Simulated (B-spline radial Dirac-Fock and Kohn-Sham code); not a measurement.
Electron momentum distribution of Fm⁹²⁺: Compton profiles

System: Fm⁹²⁺, configuration [He] 2s2 2p4.

Level of theory: the impulse approximation on configuration-average Dirac-Fock orbitals; an atomic code on a B-spline grid. pz is in atomic units of momentum; subshell profiles are per electron, for a selection of subshells; open shells are spread over both j values by their weights.

```csv
pz,J total,J 1s1/2,J 2s1/2,J 2p1/2,J 2p3/2
0,0.1085,0.00645,0.0228,0.0108,0.0133
1.6,0.1082,0.00645,0.0227,0.0108,0.0133
1.8,0.1082,0.00644,0.0226,0.0108,0.0133
2,0.1081,0.00644,0.0226,0.0108,0.0133
2.5,0.1079,0.00644,0.0225,0.0108,0.0133
3,0.1076,0.00644,0.0223,0.0108,0.0133
4,0.1069,0.00643,0.0220,0.0108,0.0133
5,0.1060,0.00641,0.0216,0.0108,0.0133
7,0.1036,0.00638,0.0205,0.0108,0.0133
10,0.09872,0.00631,0.0183,0.0107,0.0132
15,0.08789,0.00615,0.0141,0.0105,0.0126
20,0.07516,0.00593,0.00982,0.00988,0.0114
30,0.05042,0.00537,0.00381,0.00790,0.00807
40,0.03240,0.00471,0.00131,0.00559,0.00484
60,0.01473,0.00338,0.000558,0.00232,0.00141
100,0.004772,0.00154,0.000401,0.000403,0.000132
```

J(0) = 0.1085. The 2s1/2 subshell gives the largest part, 42 %.

Mean momentum ⟨p⟩ by subshell (a.u.): 1s1/2 133, 2s1/2 48.1, 2p1/2 61.5, 2p3/2 47.0.

Values without a named source are computed, but for edge energies of neutral atoms, which are taken from tables.
